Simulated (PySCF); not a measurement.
Job file and geometry (Å, from GFN2-xTB) of an NMR shielding run on `C[C@](O)([CH2][GeH3])C(F)(F)F`, C4H9F3GeO, GIAO PBE0/pcSseg-1 NMR shielding, non-relativistic, gas phase in PySCF; density fitting, a coarse starting grid and PySCF grid level 2 are the driver's defaults:

```
$ OMP_NUM_THREADS=1 python probes_run.py task.json out

{"job": {"kind": "nmr", "xc": "PBE0", "basis": "pcSseg-1"}, "charge": 0, "multiplicity": 1}
C     -1.260046    -1.131472     0.131207
C     -0.425421     0.145046     0.205125
O     -0.373746     0.798771    -1.042472
C      1.018401    -0.127939     0.598808
Ge     2.065363    -0.294306    -1.070594
C     -1.080176     1.102357     1.216096
F     -1.151031     0.577625     2.446907
F     -2.342177     1.412119     0.854840
F     -0.427850     2.264240     1.324409
H     -0.784776    -1.815482    -0.568086
H     -2.268729    -0.912097    -0.217005
H     -1.321899    -1.601804     1.109280
H     -1.261563     0.998761    -1.364822
H      1.082928    -1.016631     1.223407
H      1.416718     0.706346     1.175619
H      1.429626    -1.270511    -2.003583
H      2.260235     1.008486    -1.752219
H      3.415384    -0.837191    -0.705232
```

**Question.** What does the program print?

**Answer.** 
```
coarse grid: 71464 points
cycle   1  E = -2608.3018184531  dE =  6.004e-01  |g| = 1.334e+00  |ddm| = 3.764e+00
cycle   2  E = -2608.0861877583  dE =  2.156e-01  |g| = 1.755e+00  |ddm| = 1.698e+00
cycle   3  E = -2608.5223321057  dE = -4.361e-01  |g| = 1.802e-01  |ddm| = 1.128e+00
cycle   4  E = -2608.5265489646  dE = -4.217e-03  |g| = 7.421e-02  |ddm| = 1.508e-01
cycle   5  E = -2608.5272721951  dE = -7.232e-04  |g| = 1.029e-02  |ddm| = 5.587e-02
cycle   6  E = -2608.5272898167  dE = -1.762e-05  |g| = 4.310e-03  |ddm| = 1.029e-02
cycle   7  E = -2608.5272927103  dE = -2.894e-06  |g| = 6.382e-04  |ddm| = 3.230e-03
final grid: 152240 points
cycle   8  E = -2608.5273176373  dE = -1.473e-07  |g| = 8.015e-04  |ddm| = 3.853e-03
cycle   9  E = -2608.5273175433  dE =  9.403e-08  |g| = 1.144e-03  |ddm| = 1.386e-03
cycle  10  E = -2608.5273177382  dE = -1.948e-07  |g| = 6.508e-05  |ddm| = 7.822e-04
cycle  11  E = -2608.5273177390  dE = -8.095e-10  |g| = 2.083e-05  |ddm| = 7.638e-05
converged SCF energy = -2608.5273177390

GIAO shielding tensors (ppm)
atom      isotropic    diamagn.    paramagn.     s11        s22        s33       span
  0 C      161.659     247.932     -86.273    138.533    158.490    187.953     49.421
  1 C      112.625     244.464    -131.839     98.450    104.089    135.336     36.886
  2 O      256.839     392.215    -135.376    198.005    253.872    318.639    120.635
  3 C      166.866     251.735     -84.869    140.714    161.911    197.973     57.259
  4 Ge    1581.545    2753.582   -1172.038   1516.430   1564.787   1663.418    146.988
  5 C       50.266     246.036    -195.770     41.820     51.789     57.188     15.369
  6 F      269.281     473.981    -204.700    189.008    275.368    343.465    154.457
  7 F      275.331     473.465    -198.134    190.990    285.265    349.739    158.749
  8 F      276.566     473.720    -197.154    196.807    281.874    351.017    154.210
  9 H       29.932      30.853      -0.921     24.891     30.293     34.611      9.720
 10 H       30.451      30.530      -0.079     26.091     28.636     36.627     10.536
 11 H       30.392      30.419      -0.027     26.407     28.037     36.731     10.324
 12 H       30.347      34.054      -3.707     20.916     27.113     43.013     22.097
 13 H       30.611      31.745      -1.135     25.274     29.593     36.965     11.691
 14 H       29.656      31.310      -1.654     23.939     30.309     34.722     10.783
 15 H       28.039      29.062      -1.023     20.698     24.541     38.879     18.181
 16 H       27.973      28.957      -0.983     20.501     23.934     39.484     18.983
 17 H       28.353      28.340       0.013     21.497     22.545     41.018     19.521
```

Relativistic effects, spin–orbit coupling among them, are left out; they matter for Ge and for the light atoms bonded to it.

Size and cost of the density-fitted run: 222 basis functions, 85 s wall time on 1 thread of an Arm Neoverse N1, shared host; peak memory 1.1 GiB.
